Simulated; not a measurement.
Results of a calculation; reference values are marked as such.
Species: Mg. Configuration: [Ne] 3s2. Level of theory: non-relativistic Kohn-Sham, XLYP, spin-unpolarised, spherical densities, point nucleus (a radial shooting solver on a logarithmic mesh with Libxc functionals).

Normalised radial functions P(r) = r R(r), r in bohr:

```
   r/bohr * 2p, o 3s (the largest magnitude, 1.14, reaches the edge; | marks zero, & curves that meet)
 0.007828                             *o
  0.01003                             *o
  0.01285                             *o
  0.01647                             *o
  0.02128                             |*o
  0.02727                             |*o
  0.03494                             |*o
  0.04478                             | *o
  0.05738                             |  &
  0.07412                             |  o *
  0.09498                             |  o   *
   0.1217                             | o      *
    0.156                             |o           *
   0.1999                            o|                *
   0.2561                          o  |                    *
   0.3309                        o    |                        *
    0.424                       o     |                          *
   0.5433                       o     |                          *
   0.6963                         o   |                       *
   0.8922                             o                   *
    1.143                             |   o         *
    1.477                             |       *o
    1.893                             |   *        o
    2.425                             | *           o
    3.108                             |*           o
    3.983                             *         o
    5.104                             *      o
    6.593                             *  o
    8.448                             *o
    10.83                             &
```

2p: eigenvalue -46.618 eV, 0 radial nodes, <r> = 0.690 bohr, 90 % of the charge inside 1.18 bohr. 3s: eigenvalue -4.588 eV, 2 radial nodes at r = 0.177, 0.904 bohr, <r> = 3.14 bohr, 90 % of the charge inside 4.90 bohr.

The run behind this took 0.04 s on one thread (processor not recorded).
